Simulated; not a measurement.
def2 core potentials replace the inner electrons of Sn.

# football cage [(HSn)11(Sn)O14(OH)6]2+, six-coordinate site, radical (charge 2, multiplicity 2)

Method: PBE0-D3(BJ)/def2-SVP // PBE-D3(BJ)/def2-SVP.

| Quantity | Result |
|---|---|
| highest occupied spin orbital | -11.69 eV |
| total energy | -111131.98 eV |

```xyz
49

Sn     3.3471     0.0042    -0.1529
Sn     1.7095     2.8383     0.2817
Sn    -1.5559     2.8267    -0.1508
Sn    -3.1895     0.0055     0.2991
Sn    -1.5511    -2.8176    -0.1257
Sn     1.7128    -2.8256     0.2930
O      2.6793     1.3413     1.3658
O     -0.0678     2.8935     1.3720
O     -2.3749     1.5854     1.3870
O     -2.3700    -1.5651     1.3988
O     -0.0564    -2.8777     1.3996
O      2.6862    -1.3330     1.3806
Sn     2.0402     0.0191     2.9749
Sn    -0.9156     1.7213     2.9645
Sn    -0.9170    -1.6866     2.9803
O      0.0612     0.0138     2.1637
O      1.0411     1.7391     3.9191
O     -1.7763     0.0192     3.9845
O      0.9725    -1.5826     4.0422
O      2.5123     1.5746    -1.2452
O      0.2165     2.9035    -1.2463
O     -2.5098     1.3248    -1.2342
O     -2.5062    -1.3260    -1.2228
O      0.2169    -2.9004    -1.2263
O      2.5134    -1.5715    -1.2368
Sn     1.0545     1.7031    -2.8235
Sn    -1.8996    -0.0056    -2.8136
Sn     1.0543    -1.7095    -2.8151
O      0.0710    -0.0022    -2.0034
O     -0.8652     1.6060    -3.8031
O     -0.8641    -1.6223    -3.7948
O      1.9324    -0.0071    -3.8032
H      5.0490     0.0026    -0.3149
H      2.5443     4.3243     0.4092
H     -2.4075     4.3013    -0.2928
H     -4.8927     0.0017     0.4367
H     -2.3995    -4.2954    -0.2541
H      2.5449    -4.3132     0.4293
H     -1.6336     2.9539     3.9204
H     -1.6302    -2.9319     3.9236
H      1.1901     2.0299     4.8413
H     -2.5341     0.0175     4.6009
H      1.3770    -2.3184     4.5443
H      1.7630     2.9303    -3.7920
H     -3.3271    -0.0112    -3.7660
H      1.7639    -2.9470    -3.7696
H     -1.2207     2.2168    -4.4769
H     -1.2196    -2.2386    -4.4637
H      2.6316    -0.0091    -4.4848
```
Charge +2, spin multiplicity 2.
